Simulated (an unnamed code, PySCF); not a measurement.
CH₈N₂Si₃, SMILES [SiH2]1C([SiH3])=N[Si@H]1N.

Geometry optimised at B3LYP-D3(BJ)/def2-SVP. The structure was generated by enumeration; whether it is a known compound was not checked. Other conformers were not sampled.

Vertical ionisation energy (IE) and electron affinity (EA) in eV. Rows of orbital energies are one-electron estimates. Where ΔSCF, EOM or ADC give a negative EA the extra electron is unbound and the value depends on the basis.

| level | IE | EA |
|---|---|---|
| −ε(HOMO), −ε(LUMO), M06-2X/def2-TZVP (PySCF) | 7.37 | 0.36 |
| −ε(HOMO), −ε(LUMO), PBE/def2-TZVP (PySCF) | [?] | [?] |
| ΔSCF, ωB97X-V/def2-SVPD (unnamed code), final states of multiplicity 2 and 2 | 8.12 | -0.36 |
| ΔSCF, PBE/def2-SVPD (unnamed code), final states of multiplicity 2 and 2 | 7.79 | -0.08 |

What belongs in the gaps? (An estimate is asked for; the answer gives what the named calculation found.)


- −ε(HOMO), −ε(LUMO), PBE/def2-TZVP (PySCF), IE: 5.02
- −ε(HOMO), −ε(LUMO), PBE/def2-TZVP (PySCF), EA: 2.44

What vertical singlet–triplet gap does ΔSCF give with ωB97X-V/def2-SVPD (unnamed code) and with PBE/def2-SVPD (unnamed code)? (The exact figures need the calculation; the answer reports its results.)

2.51 and 2.34 eV (triplet above singlet where positive).
